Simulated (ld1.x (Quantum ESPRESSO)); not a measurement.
## Pseudopotential generation for fermium: PAW, LDA (PZ), scalar-relativistic.

ld1.x (Quantum ESPRESSO) 7.5 was run on this input:

```
&input
   title='Fm', zed=100., rel=1, dft='PZ', iswitch=3,
   config='[Rn] 5f11 6d1 7s1.75 7p0.25',
   nld=3, rlderiv=3.55, eminld=-7.0, emaxld=5.0, deld=0.02
 /
 &inputp
   pseudotype=3, lpaw=.true., tm=.true., lloc=-1, rcloc=1.85,
   nlcc=.true., new_core_ps=.true., rcore=2.40,
   which_augfun='PSQ', rmatch_augfun_nc=.true.,
   file_pseudopw='Fm.UPF', file_wfcaegen='ae.wfc', file_wfcncgen='nc.wfc', file_beta='beta', file_chi='chi', file_wfcusgen='us.wfc'
 /
6
6S  1  0   2.00   0.00  1.75  2.45  0.0
7S  2  0   1.75   0.00  1.75  2.45  0.0
6P  2  1   6.00   0.00  2.55  3.05  0.0
7P  3  1   0.25   0.00  2.55  3.05  0.0
6D  3  2   1.00   0.00  2.55  3.25  0.0
6D  3  2   0.00   0.20  2.55  3.25  0.0
 &test
   configts(1)='6s2 6p6 6d1 7s1.75 7p0.25'
 /
```

Command:

```bash
ld1.x < Fm.in > Fm.out
```

Resulting log (shortened: banner, matrices, multipoles, cross overlaps and the repeated all-electron block are left out):

```
Program LD1 v.7.5
     --------------------------- All-electron run ----------------------------

     Fm
     scalar relativistic calculation

     atomic number is100.00
     dft =PZ   lsd =0 sic =0 latt =0  beta=0.20 tr2=1.0E-14
     Exchange-correlation= PZ
                           (   1   1   0   0   0   0   0)
     mesh =1297 r(mesh) =  98.97129 a.u. xmin = -7.00 dx = 0.01250
     1 Ry =  13.60569312 eV, c = 137.03599908

     n l     nl                  e(Ry)          e(Ha)          e(eV)
     1 0     1S 1( 2.00)    -10502.6354     -5251.3177   -142895.6348
     2 0     2S 1( 2.00)     -2029.7409     -1014.8705    -27616.0321
     2 1     2P 1( 6.00)     -1627.6533      -813.8266    -22145.3510
     3 0     3S 1( 2.00)      -525.9524      -262.9762     -7155.9466
     3 1     3P 1( 6.00)      -416.6138      -208.3069     -5668.3193
     4 0     4S 1( 2.00)      -140.4767       -70.2383     -1911.2826
     4 1     4P 1( 6.00)      -104.9418       -52.4709     -1427.8053
     3 2     3D 1(10.00)      -334.6175      -167.3088     -4552.7031
     5 0     5S 1( 2.00)       -32.6275       -16.3137      -443.9191
     5 1     5P 1( 6.00)       -21.1954       -10.5977      -288.3785
     4 2     4D 1(10.00)       -73.7282       -36.8641     -1003.1227
     6 0     6S 1( 2.00)        -4.7784        -2.3892       -65.0132
     5 2     5D 1(10.00)       -10.4814        -5.2407      -142.6066
     4 3     4F 1(14.00)       -42.1370       -21.0685      -573.3031
     6 1     6P 1( 6.00)        -2.1185        -1.0592       -28.8232
     5 3     5F 1(11.00)        -0.7555        -0.3777       -10.2791
     6 2     6D 1( 1.00)        -0.1564        -0.0782        -2.1276
     7 0     7S 1( 1.75)        -0.3939        -0.1970        -5.3598
     7 1     7P 1( 0.25)        -0.1020        -0.0510        -1.3873

     final scf error:  2.3E-15 reached in  29 iterations

     Etot =  -69433.201917 Ry,  -34716.600959 Ha, -944686.837832 eV

     Ekin =   85305.260847 Ry,   42652.630424 Ha, 1160637.200866 eV
     Encl = -179159.343755 Ry,  -89579.671878 Ha,-2437587.051254 eV
     Eh   =   25488.949453 Ry,   12744.474727 Ha,  346794.824290 eV
     Exc  =   -1068.068462 Ry,    -534.034231 Ha,  -14531.811734 eV

     normalization and overlap integrals

     s(1S/1S) =  1.000000  <r> =   0.0120  <r2> =    0.0002  r(max) =   0.0069
     s(2S/2S) =  1.000000  <r> =   0.0502  <r2> =    0.0030  r(max) =   0.0421
     s(2P/2P) =  1.000000  <r> =   0.0481  <r2> =    0.0028  r(max) =   0.0372
     s(3S/3S) =  1.000000  <r> =   0.1300  <r2> =    0.0194  r(max) =   0.1203
     s(3P/3P) =  1.000000  <r> =   0.1364  <r2> =    0.0216  r(max) =   0.1249
     s(4S/4S) =  1.000000  <r> =   0.2792  <r2> =    0.0879  r(max) =   0.2678
     s(4P/4P) =  1.000000  <r> =   0.3050  <r2> =    0.1055  r(max) =   0.2886
     s(3D/3D) =  1.000000  <r> =   0.1247  <r2> =    0.0182  r(max) =   0.1023
     s(5S/5S) =  1.000000  <r> =   0.5654  <r2> =    0.3574  r(max) =   0.5392
     s(5P/5P) =  1.000000  <r> =   0.6426  <r2> =    0.4635  r(max) =   0.6110
     s(4D/4D) =  1.000000  <r> =   0.3151  <r2> =    0.1141  r(max) =   0.2922
     s(6S/6S) =  1.000000  <r> =   1.2385  <r2> =    1.7148  r(max) =   1.1273
     s(5D/5D) =  1.000000  <r> =   0.7417  <r2> =    0.6246  r(max) =   0.6753
     s(4F/4F) =  1.000000  <r> =   0.3047  <r2> =    0.1078  r(max) =   0.2484
     s(6P/6P) =  1.000000  <r> =   1.5771  <r2> =    2.8090  r(max) =   1.3769
     s(5F/5F) =  1.000000  <r> =   1.0776  <r2> =    1.4263  r(max) =   0.8248
     s(6D/6D) =  1.000000  <r> =   3.1230  <r2> =   12.0749  r(max) =   2.1594
     s(7S/7S) =  1.000000  <r> =   3.5607  <r2> =   14.4033  r(max) =   2.9887
     s(7P/7P) =  1.000000  <r> =   5.6861  <r2> =   37.4044  r(max) =   4.6289

     ------------------------ End of All-electron run ------------------------

     --------------------- Generating PAW atomic setup --------------------

      Generating local potential from pseudized AE potential:
      Matching radius rcloc =   1.8500

      Local pseudo, rcloc= 1.859 Estimated cut-off energy=     7.29 Ry

      Computing core charge for nlcc:

       r > 2.42 : true rho core
      Core charge pseudized with two Bessel functions
      Integrated core pseudo-charge :   3.74
      Wfc-us  6S rcutus= 2.447  Estimated cut-off energy=     9.82 Ry
      Wfc-us  7S rcutus= 2.447  Estimated cut-off energy=    19.88 Ry
      Wfc-us  6P rcutus= 3.064  Estimated cut-off energy=     9.47 Ry
      Wfc-us  7P rcutus= 3.064  Estimated cut-off energy=    17.71 Ry
      Wfc-us  6D rcutus= 3.221  Estimated cut-off energy=    11.03 Ry
      Wfc-us  6D rcutus= 3.221  Estimated cut-off energy=    13.05 Ry

     Required augmentation: PSQ   radius:    3.250000

     Q pseudized with Bessel functions
     Expected ecutrho=      93.1844 due to l1=  0   l2=  1

     Estimated PAW energy =-1128.889619 Ryd

     ------------------- End of pseudopotential generation -------------------

     Computing logarithmic derivative in   3.53813
     Computing logarithmic derivative in   3.53813
     Computing the partial wave expansion
     R is outside the sphere for l=    0 j= 0.00
     R is outside the sphere for l=    0 j= 0.00
     R is outside the sphere for l=    1 j= 0.00
     R is outside the sphere for l=    1 j= 0.00
     R is outside the sphere for l=    2 j= 0.00
     R is outside the sphere for l=    2 j= 0.00

     ---------------------- Testing the pseudopotential ----------------------

     Fm
     scalar relativistic calculation

     atomic number is100.00   valence charge is 11.00
     dft = SLA  PZ   NOGX NOGC   lsd =0 sic =0 latt =0  beta=0.20 tr2=1.0E-14
     mesh =1297 r(mesh) =  98.97129 xmin = -7.00 dx = 0.01250

     n l     nl             e AE (Ry)        e PS (Ry)    De AE-PS (Ry)
     1 0     6S   1( 2.00)       -4.77838       -4.77805       -0.00033
     2 1     6P   1( 6.00)       -2.11846       -2.11826       -0.00021
     3 2     6D   1( 1.00)       -0.15637       -0.15634       -0.00004
     2 0     7S   1( 1.75)       -0.39394       -0.39393       -0.00001
     3 1     7P   1( 0.25)       -0.10196       -0.10196       -0.00000

     eps = 5.0E-16  iter = 18

     Etot =  -69433.201917 Ry,  -34716.600959 Ha, -944686.837832 eV
     Etotps = -1128.889619 Ry,    -564.444810 Ha,  -15359.325731 eV

     Ekin =     201.151488 Ry,     100.575744 Ha,    2736.805422 eV
     Encl =    -318.572340 Ry,    -159.286170 Ha,   -4334.397491 eV
     Ehrt =      56.601208 Ry,      28.300604 Ha,     770.098671 eV
     Ecxc =   -1068.069976 Ry,    -534.034988 Ha,  -14531.832333 eV
     (Ecc =      -2.898152 Ry,      -1.449076 Ha,     -39.431368 eV)

     ---------------------- End of pseudopotential test ----------------------
```

The ghost test of this file was not conclusive. Its overlap operator is not positive definite in a basis up to 400 Ry (lowest eigenvalue p -0.45), so the file is unfit for use: the generalised eigenproblem breaks down once the basis is large enough, and its test numbers describe a broken file.

Generation and configuration tests took about 3.1 s on one core of a shared server CPU.
